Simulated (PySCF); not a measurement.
Radial density of Np⁹⁰⁺ (neptunium, charge +90)

B97-3, [He] 2s1, 2S determinant. Computed with PySCF 2.14 in an uncontracted even-tempered set (18 s from 82 bohr⁻², ratio 2.2; 8 p from 120 bohr⁻², ratio 2.4; 5 d from 370 bohr⁻², ratio 2.4; 5 f from 560 bohr⁻², ratio 2.4; 4 g from 840 bohr⁻², ratio 2.4), with scalar relativity by spin-free X2C-1e.

```
r (bohr)  4πr²ρ (e/bohr)  4πr²(ρα − ρβ)
  0.0111           104.5         2.7550
  0.0187           49.98         0.4878
  0.0315           21.89        12.4612
  0.0530           18.82        18.4508
  0.0892           4.417         4.4156
   0.150         0.08008         0.0801
   0.252       3.601e-05         0.0000
```

Densities and radii are taken from the X2C orbitals without a picture-change correction, which distorts them close to the nucleus.
